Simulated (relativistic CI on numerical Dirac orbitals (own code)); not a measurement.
Electric-dipole lines of Fr⁵⁰⁺

Method of calculation: Dirac-Coulomb-Breit CI, orbitals from a KLI potential per configuration, model QED, unscaled Slater integrals (own radial code, finite nucleus).

Configurations in the expansion (outside the closed core [Ar] 3d10): 4s2.4p6.4d, 4s2.4p6.4f, 4s2.4p5.4d2, 4s2.4p5.4d.4f, 4s.4p6.4d2, 4s.4p6.4d.4f, 4s2.4p6.5s, 4s2.4p6.5p, 4s2.4p6.5d, 4p6.4d2.4f, 4s2.4p5.4d.5s, 4s2.4p6.5f, 4s.4p6.4f.5s, 4s2.4p5.4d.5p, 4s2.4p6.5g, 4s2.4p5.4d.5d, 4s.4p6.4d.5s, 4p6.4d3, 4p5.4d4, 4p5.4d3.4f, 4p6.4d.4f2, 4p6.4f3, 4p5.4d2.4f2, 4p5.4d.4f3, 4p6.4f2.5s, 4s.4p6.4f2, 4s.4p5.4f3, 4s.4p6.4f.5p, 4s.4p5.4f2.5p, 4p6.4f2.5p. Double excitations out of closed p, d and f shells are left out; levels of such configurations are missing from the list, as are those of other unlisted configurations, and high levels can miss mixing partners. These lack a partner that the ground configuration has and come out too high: 4s2.4p5.4d.5s, 4s2.4p5.4d.5p, 4s2.4p5.4d.5d, 4s2.4p6.5d, 4s2.4p6.5f.

| λ vac (Å) | Lower | Upper | A (s⁻¹) | E lower (eV) | E upper (eV) |
| --- | --- | --- | --- | --- | --- |
| 9.2624 | 4s2.4p6.4d 2D_3/2 [1] | 4s2.4p5.4d.5d 2D°_3/2 [356] | 1.73e+13 | 0.00 | 1338.57 |
| 9.2663 | 4s2.4p6.4d 2D_3/2 [1] | 4s2.4p5.4d.5d 2F°_5/2 [355] | 1.80e+13 | 0.00 | 1338.02 |
| 9.2664 | 4s2.4p6.4d 2D_5/2 [2] | 4s2.4p5.4d.5d 2P°_3/2 [389] | 2.20e+13 | 45.47 | 1383.46 |
| 9.2680 | 4s2.4p6.4d 2D_5/2 [2] | 4s2.4p5.4d.5d 2F°_7/2 [387] | 1.48e+13 | 45.47 | 1383.23 |
| 9.3002 | 4s2.4p6.4d 2D_5/2 [2] | 4s2.4p5.4d.5d 2D°_5/2 [382] | 1.25e+13 | 45.47 | 1378.61 |
| 10.011 | 4s2.4p6.4d 2D_3/2 [1] | 4s2.4p6.5f 2F°_5/2 [296] | 2.05e+13 | 0.00 | 1238.54 |
| 10.337 | 4s2.4p6.4d 2D_5/2 [2] | 4s2.4p6.5f 2F°_7/2 [297] | 2.41e+13 | 45.47 | 1244.91 |
| 11.714 | 4s2.4p6.4d 2D_5/2 [2] | 4s2.4p5.4d.5s 2D°_5/2 [233] | 7.81e+12 | 45.47 | 1103.86 |
| 11.760 | 4s2.4p6.4d 2D_3/2 [1] | 4s2.4p5.4d.5s 2D°_3/2 [227] | 9.56e+12 | 0.00 | 1054.27 |
| 11.767 | 4s2.4p6.4d 2D_3/2 [1] | 4s2.4p5.4d.5s 2F°_5/2 [226] | 7.54e+12 | 0.00 | 1053.68 |
| 11.822 | 4s2.4p6.4d 2D_5/2 [2] | 4s2.4p5.4d.5s 2F°_7/2 [229] | 7.68e+12 | 45.47 | 1094.23 |
| 11.964 | 4s2.4p6.4f 2F°_7/2 [24] | 4s2.4p6.5g 2G_9/2 [347] | 1.64e+13 | 292.32 | 1328.62 |
| 12.203 | 4s2.4p6.4f 2F°_5/2 [29] | 4s2.4p6.5g 2G_7/2 [344] | 2.71e+13 | 310.30 | 1326.30 |
| 12.355 | 4s2.4p6.4f 2F°_7/2 [31] | 4s2.4p6.5g 2G_9/2 [347] | 1.75e+13 | 325.14 | 1328.62 |
| 27.071 | 4s2.4p6.4d 2D_3/2 [1] | 4s2.4p5.4d2 2D°_3/2 [36] | 9.16e+12 | 0.00 | 458.00 |
| 27.331 | 4s2.4p6.4d 2D_5/2 [2] | 4s2.4p5.4d2 2P°_3/2 [53] | 5.92e+12 | 45.47 | 499.11 |
| 27.473 | 4s2.4p6.4d 2D_5/2 [2] | 4s2.4p5.4d2 2F°_7/2 [50] | 5.75e+12 | 45.47 | 496.76 |
| 27.501 | 4s2.4p6.4d 2D_3/2 [1] | 4s2.4p5.4d2 2P°_1/2 [35] | 4.45e+12 | 0.00 | 450.83 |
| 27.566 | 4s2.4p6.4d 2D_5/2 [2] | 4s2.4p5.4d2 2D°_5/2 [48] | 6.50e+12 | 45.47 | 495.24 |
| 29.006 | 4s2.4p6.4d 2D_3/2 [1] | 4s2.4p5.4d2 4G°_5/2 [34] | 1.85e+12 | 0.00 | 427.44 |
| 32.343 | 4s2.4p5.4d2 4D°_3/2 [3] | 4s.4p6.4d2 4F_3/2 [121] | 1.84e+12 | 200.89 | 584.23 |
| 32.442 | 4s2.4p5.4d2 4F°_5/2 [5] | 4s.4p6.4d2 4F_5/2 [123] | 1.41e+12 | 205.52 | 587.70 |
| 32.588 | 4s2.4p5.4d2 2G°_7/2 [6] | 4s.4p6.4d2 4F_5/2 [123] | 2.55e+12 | 207.24 | 587.70 |
| 32.630 | 4s2.4p5.4d2 2H°_11/2 [13] | 4s.4p6.4d2 2G_9/2 [130] | 2.25e+12 | 252.12 | 632.09 |
| 32.649 | 4s2.4p5.4d2 4F°_7/2 [10] | 4s.4p6.4d2 4F_5/2 [128] | 1.96e+12 | 247.35 | 627.10 |
| 32.745 | 4s2.4p5.4d2 2P°_3/2 [7] | 4s.4p6.4d2 4P_1/2 [126] | 4.33e+12 | 217.90 | 596.53 |
| 32.789 | 4s2.4p5.4d2 4G°_9/2 [9] | 4s.4p6.4d2 4F_7/2 [127] | 2.31e+12 | 246.39 | 624.52 |
| 32.924 | 4s2.4p5.4d2 4G°_11/2 [23] | 4s.4p6.4d2 4F_9/2 [135] | 2.22e+12 | 291.71 | 668.29 |
| 39.956 | 4s2.4p6.4d 2D_3/2 [1] | 4s2.4p6.4f 2F°_5/2 [29] | 2.78e+12 | 0.00 | 310.30 |
| 40.940 | 4s2.4p5.4d2 4F°_5/2 [5] | 4s2.4p5.4d.4f 2G_7/2 [59] | 9.60e+11 | 205.52 | 508.37 |
| 41.028 | 4s2.4p5.4d2 2G°_7/2 [6] | 4s2.4p5.4d.4f 4F_9/2 [60] | 5.04e+11 | 207.24 | 509.44 |
| 41.493 | 4s2.4p5.4d2 4D°_3/2 [3] | 4s2.4p5.4d.4f 4F_5/2 [54] | 9.10e+11 | 200.89 | 499.71 |
| 41.510 | 4s2.4p5.4d2 2G°_7/2 [6] | 4s2.4p5.4d.4f 4G_9/2 [57] | 8.70e+11 | 207.24 | 505.93 |
| 41.810 | 4s2.4p5.4d2 2G°_9/2 [19] | 4s2.4p5.4d.4f 4G_11/2 [104] | 1.06e+12 | 262.49 | 559.03 |
| 41.875 | 4s2.4p5.4d2 2H°_11/2 [13] | 4s2.4p5.4d.4f 4H_13/2 [93] | 1.20e+12 | 252.12 | 548.20 |
| 41.965 | 4s2.4p5.4d2 4G°_9/2 [9] | 4s2.4p5.4d.4f 2H_11/2 [85] | 7.74e+11 | 246.39 | 541.83 |
| 43.319 | 4s2.4p6.4d 2D_3/2 [1] | 4s2.4p5.4d2 2P°_1/2 [22] | 1.91e+12 | 0.00 | 286.22 |
| 43.504 | 4s2.4p6.4d 2D_5/2 [2] | 4s2.4p5.4d2 2D°_5/2 [33] | 2.13e+12 | 45.47 | 330.46 |
| 43.864 | 4s2.4p6.4d 2D_5/2 [2] | 4s2.4p5.4d2 2P°_3/2 [32] | 1.60e+12 | 45.47 | 328.13 |
| 44.332 | 4s2.4p6.4d 2D_5/2 [2] | 4s2.4p6.4f 2F°_7/2 [31] | 1.44e+12 | 45.47 | 325.14 |
| 44.668 | 4s2.4p6.4d 2D_3/2 [1] | 4s2.4p5.4d2 2D°_3/2 [21] | 1.41e+12 | 0.00 | 277.57 |
| 44.895 | 4s2.4p5.4d2 4F°_9/2 [26] | 4s2.4p5.4d.4f 2H_11/2 [114] | 1.08e+12 | 298.06 | 574.22 |
| 45.209 | 4s2.4p5.4d2 4G°_11/2 [23] | 4s2.4p5.4d.4f 2I_13/2 [109] | 1.16e+12 | 291.71 | 565.96 |
| 46.602 | 4s2.4p6.4f 2F°_5/2 [29] | 4s2.4p5.4d.4f 2G_7/2 [117] | 1.85e+12 | 310.30 | 576.35 |
| 47.261 | 4s2.4p6.4f 2F°_7/2 [31] | 4s2.4p5.4d.4f 2G_9/2 [122] | 1.74e+12 | 325.14 | 587.48 |

Terms are leading LS components. Brackets give the number of a level in order of energy, since labels repeat. The list gives strong lines, with weight on those to low levels, without lines whose two gauges differ by over a factor of 2.5, among the lowest 400 of 8280 levels, so that lines to higher ones, which can be the strongest, are missing. Levels whose partners in the same complex of configurations lie outside the list can be far off, and so can their lines. Rates are taken at the computed energies, electric ones in the length gauge.

At this charge energies of transitions that change n are usually good to better than 1 %, and those within a shell (Δn = 0) to a few per cent.

LS names give the leading component of a level, which can be under half, so a name can repeat, a term be missing and a line seem to break the LS rules.

The calculation behind this took 14 s on one thread of Arm Neoverse V2. The host was shared with other jobs.
